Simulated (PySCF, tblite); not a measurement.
Isomers of C4H10Cl2OSi2, one GFN2-xTB conformer each. Single-point energies are computed at PBE0/pcSseg-1 (PySCF, gas phase, no added dispersion term), electronic only.

```
                    SMILES  GFN2-xTB relative energy (kJ/mol)
CO[SiH2]/C=C(\CCl)[SiH2]Cl                                0.0
 C=CO[Si@](Cl)(C[SiH3])CCl                               43.8
```

Conformers: `[CH3:1][O:2][SiH2:3]/[CH:4]=[C:5](\[CH2:6][Cl:7])[SiH2:8][Cl:9]` with C1–O2–Si3–C4 -179°, O2–Si3–C4–C5 179°, C4–C5–C6–Cl7 100°, C4–C5–Si8–Cl9 115°; `[CH2:1]=[CH:2][O:3][Si@:4]([Cl:5])([CH2:6][SiH3:7])[CH2:8][Cl:9]` with C1–C2–O3–Si4 162°, C2–O3–Si4–Cl5 48°, O3–Si4–C6–Si7 56°, O3–Si4–C8–Cl9 165°.

Q: What does PBE0/pcSseg-1 give for the same structures?

A: 
```tsv
SMILES	PBE0/pcSseg-1 E (Eh)	PBE0/pcSseg-1 (kJ/mol)	GFN2-xTB (kJ/mol)	point group
C=CO[Si@](Cl)(C[SiH3])CCl	-1732.22841	0.0	43.8	C1
CO[SiH2]/C=C(\CCl)[SiH2]Cl	-1732.19489	88.0	0.0	C1
```

GFN2-xTB puts CO[SiH2]/C=C(\CCl)[SiH2]Cl lowest instead. 

Q: Which frontier levels, dipoles and rotational constants go with these structures?

A: 
```
                    SMILES  HOMO (eV, PBE0/pcSseg-1)  LUMO (eV)  dipole (D)        A, B, C (MHz)
 C=CO[Si@](Cl)(C[SiH3])CCl                     -7.24       0.11        1.78  946.0, 552.0, 478.5
CO[SiH2]/C=C(\CCl)[SiH2]Cl                     -8.05      -1.40        2.62   1093, 390.4, 311.4
```

Q: What happens when harmonic zero-point energies from GFN2-xTB frequencies are added?

A: 
```
                    SMILES  ZPE (kJ/mol)  electronic (kJ/mol)  with ZPE (kJ/mol)
 C=CO[Si@](Cl)(C[SiH3])CCl         332.4                  0.0                0.0
CO[SiH2]/C=C(\CCl)[SiH2]Cl         331.1                 88.0               86.7
```

The zero-point energies span 1.3 kJ/mol. The order is unchanged.

Wall time of the runs with 19 atoms in the input: PBE0/pcSseg-1 NMR shielding in PySCF (2 runs), 59 to 90 s each. They ran on one thread of Arm Neoverse V1 or Intel Xeon Platinum 8375C. Each time covers all that its run computed. The hosts were shared, so the times are rough.
